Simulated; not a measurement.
The numbers below are computed, except where a source is named.
Species: the actinium ion Ac+. Configuration: [Rn] 7s2. Level of theory: scalar-relativistic Kohn-Sham, Wu-Cohen GGA, spin-polarised, spherical densities, finite nucleus; Fermi nuclear charge, rms radius 5.6697 fm (a radial shooting solver on a logarithmic mesh with Libxc functionals).

Unscreened Slater integrals over Kohn-Sham orbitals (cm^-1). They are taken over the spin-up orbitals.

| integral | value |
|---|---|
| F0(7s,7s) | 50527 |
| F0(7s,6p) | 61190 |
| G1(7s,6p) | 6447.6 |
| F0(7s,6s) | 62740 |
| G0(7s,6s) | 2804.3 |
| F0(6p,6p) | 100960 |
| F2(6p,6p) | 55216 |
| F0(6p,6s) | 110140 |
| G1(6p,6s) | 68981 |
| F0(6s,6s) | 123670 |

The calculation behind this took 0.31 s on one thread (processor not recorded).
